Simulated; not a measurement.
Computed with an electronic-structure code on PBE0-D4/def2-TZVP structures; ΔE is electronic, products minus reactants. CBS: MP2 limit from def2 TZ/QZ plus the TZ coupled-cluster correction, frozen cores. DFT in def2-TZVPP. One conformer a species, not always the lowest.

Consider the ligand exchange at a B–C bond: `BCCCCl` + `N=C(O)Cl` → `BOC(=N)Cl` + `CCCCl`.

| level | ΔE (kcal/mol) | difference from CCSD(T)/CBS |
| --- | --- | --- |
| PBE-D4 | -22.3 | 2.0 |
| PBE0-D4 | -22.4 | 1.9 |
| ωB97M-V | -23.7 | 0.6 |
| B2PLYP | -25.0 | -0.7 |
| PBE | -22.3 | 2.0 |
| MP2/def2-TZVPP | -24.5 | -0.2 |
| CCSD/def2-TZVPP | -24.9 | -0.6 |
| CCSD(T)/def2-TZVPP | -25.0 | -0.7 |
| MP2/def2-QZVPP | -24.2 | 0.1 |
| HF/CBS(def2) | -26.0 | -1.7 |
| CCSD(T)/CBS | -24.3 | 0 |

Largest T1 diagnostic among the species: 0.014.

CCSD(T)/CBS has its own doubt, a few kJ/mol and more with outer-core shells, so smaller differences from it don't rank the levels.

Wall-clock times of runs on species here: PBE0-D4/def2-TZVP vibrational analysis (3 runs), 58 s to 3.9 min each. They ran on 2 threads of Arm Neoverse N1 or Arm Neoverse V1. Shared hosts; development build.
